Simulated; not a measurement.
The same ligand exchange along the group F, Cl, Br, I.

Isolated molecules relaxed with PBE0-D4/def2-TZVP; ΔE leaves out vibrations. CBS: MP2 limit from def2 TZ/QZ plus the TZ coupled-cluster correction, frozen cores. This one scheme is used for every species. DFT in def2-TZVPP. Elements past krypton have def2 core potentials. For Br, I outer-core shells are correlated without core-valence functions, which leaves a few kJ/mol of doubt a bond. Scalar relativity is left out up to krypton. One conformer a species, not always the lowest.

```tsv
reaction	PBE0-D4 (kcal/mol)	r2SCAN-D4 (kcal/mol)	PBE-D4 (kcal/mol)	HF/CBS(def2) (kcal/mol)	CCSD(T)/CBS(def2) (kcal/mol)
`F[SiH2][SiH3]` + `N=C([SiH3])S` → `N=C([SiH3])S[SiH3]` + `F[SiH3]`	-11.5	-12.2	-10.6	-13.1	-13.6
`[SiH3][SiH2]Cl` + `N=C([SiH3])S` → `N=C([SiH3])S[SiH3]` + `[SiH3]Cl`	-10.0	-10.9	-9.3	-11.9	-11.9
`[SiH3][SiH2]Br` + `N=C([SiH3])S` → `N=C([SiH3])S[SiH3]` + `[SiH3]Br`	-9.4	-10.3	-8.8	-11.4	-11.2
`[SiH3][SiH2]I` + `N=C([SiH3])S` → `N=C([SiH3])S[SiH3]` + `[SiH3]I`	-8.7	-9.6	-8.1	-10.8	-10.2
```

Largest T1 diagnostic: 0.014, for `N=C([SiH3])S[SiH3]`.

Wall-clock times of runs on species here (5 to 12 atoms): PBE-D4/def2-TZVPP single point (10 runs), 0.65 to 3.3 s each; PBE0-D4/def2-TZVP vibrational analysis (9 runs), 7.5 s to 2.9 min each. They ran on 2 to 4 threads of AMD EPYC 7B13 or Arm Neoverse V1 (where recorded). Some hosts were shared, and the program was a development build.
